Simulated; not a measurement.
Harmonic frequencies (cm⁻¹) at PBE0-D4/def2-TZVP from the program: 156, 171, 332, 391, 428, 532, 580, 633, 752, 769, 798, 894, 996, 1187, 1275, 1400, 1896, 1898, 2662, 3065, 3126.

Each molecule was computed in one conformer, which needn't be the lowest.

(1) Which molecule is it?
A. `C[BH][AlH][F]`
B. `CC1(Cl)C=C1`
C. `C[B](F)[AlH2]`
D. `FC[BH][AlH2]`

## Answers

(1) D.

Wall times of runs on species here: PBE0-D4/def2-TZVP vibrational analysis (4 runs), 88 s to 2.4 min each. They ran on 2 to 4 threads of various AMD EPYC and Arm Neoverse processors. Shared hosts; development build.
